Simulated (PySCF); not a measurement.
Bonds broken one at a time in the series cyclopropyl-X. Gas-phase values, no solvent. One relaxed conformer stands for each flexible species; it need not be the lowest. Strings in code marks are SMILES.

Quantity: electronic energy of isomers of C4H5N relative to `N#CC1CC1`, in kcal/mol.

Case: `[C-]#[N+]C1CC1`. Geometry of `[C-]#[N+]C1CC1` (neutral, multiplicity 1, Å):

```xyz
10

C      2.7746    -0.1958     0.0440
N      1.6316    -0.2582    -0.2051
C      0.2666    -0.3321    -0.5000
C     -0.7157    -0.4319     0.6376
C     -0.6137     0.8402    -0.1540
H      0.0603    -0.8815    -1.4094
H     -1.5747    -1.0732     0.4896
H     -0.3001    -0.4380     1.6359
H     -1.4016     1.0859    -0.8538
H     -0.1298     1.6865     0.3139
```

**Question.** What electronic energy of isomers of C4H5N relative to `N#CC1CC1` does PBE-D3(BJ)/def2-TZVP // TPSSh-D3(BJ)/def2-TZVP (PySCF) give?

**Answer.** 23.9 kcal/mol.
